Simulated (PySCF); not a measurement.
**At: excitation energy**

At [Xe] 4f14 5d10 6s2 6p5 (2P) → At [Xe] 4f14 5d10 6s1 6p5 7s1 (4P), as a difference of total energies. Computed with PySCF 2.14 in aug-cc-pwCVTZ-DK3, with the spin-free X2C one-electron Hamiltonian (Gaussian nucleus). The calculations carry no spin-orbit coupling.

| method | excitation energy (cm⁻¹) |
| --- | --- |
| UHF | 161100 |
| r2SCANh | 160230 |
| MN15 | 160040 |

The upper state lies above the first ionisation limit, where it may autoionise and the basis confines it. A Rydberg-like electron needs more diffuse functions than a valence basis has.

The promoted electron is Rydberg-like, and one or two diffuse shells describe it only roughly, which tends to raise the upper state.
